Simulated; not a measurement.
Task: Species: Hs9+. Configuration: [Rn] 5f13 (the NIST ground configuration). All-electron calculation, Dirac Kohn-Sham, LDA (Slater exchange, Perdew-Wang correlation), spin-unpolarised, spherical densities, point nucleus; open shells are shared between the two j in proportion to 2j + 1. Program: a radial shooting solver on a logarithmic mesh with Libxc functionals. Some entries of the table are withheld. Estimate them.

orbital,occ.,eigenvalue (hartree),<r^2> (bohr^2),<1/r> (bohr^-1)
1s1/2,2,-6412.888,0.0001583,173.7
2s1/2,2,-1284.099,0.002269,45.80
2p1/2,2,-1242.993,0.001495,45.48
2p3/2,4,-917.4959,0.002648,27.51
3s1/2,2,-343.6778,0.01494,16.12
3p1/2,2,-325.3556,0.01318,15.94
3p3/2,4,-247.2735,0.01918,11.15
3d3/2,4,-220.8597,0.01409,11.06
3d5/2,6,-206.9675,0.01562,10.30
4s1/2,2,-99.37553,0.06746,6.858
4p1/2,2,-90.83270,0.06603,6.718
4p3/2,4,-68.90436,0.09067,5.082
4d3/2,4,-56.21716,0.08665,4.916
4d5/2,6,-52.55819,0.09377,4.646
4f5/2,6,-35.85465,(1),4.427
4f7/2,8,-34.79461,(2),4.326
5s1/2,2,-28.29840,0.2645,3.154
5p1/2,2,-24.62293,0.2775,3.030
5p3/2,4,-18.48858,0.3791,2.395
5d3/2,4,(3),0.4352,2.190
5d5/2,6,(4),0.4722,2.078
6s1/2,2,-8.48597,1.106,1.397
6p1/2,2,-7.20671,1.263,1.290
5f5/2,5.57143,-6.39496,(5),1.692
5f7/2,7.42857,-6.21980,(6),1.651
6p3/2,4,-5.89589,1.737,1.049
6d3/2,0,-4.31164,(7),0.8801
6d5/2,0,-4.15863,(8),0.8457
7s1/2,0,-3.77368,4.083,0.6955

Result: 
(1) 4f5/2 <r^2> (bohr^2): 0.08149
(2) 4f7/2 <r^2> (bohr^2): 0.08465
(3) 5d3/2 eigenvalue (hartree): -13.30579
(4) 5d5/2 eigenvalue (hartree): -12.41974
(5) 5f5/2 <r^2> (bohr^2): 0.6846
(6) 5f7/2 <r^2> (bohr^2): 0.7148
(7) 6d3/2 <r^2> (bohr^2): 2.389
(8) 6d5/2 <r^2> (bohr^2): 2.561

Cost: the run behind this took 0.16 s of wall time on one thread (processor not recorded).
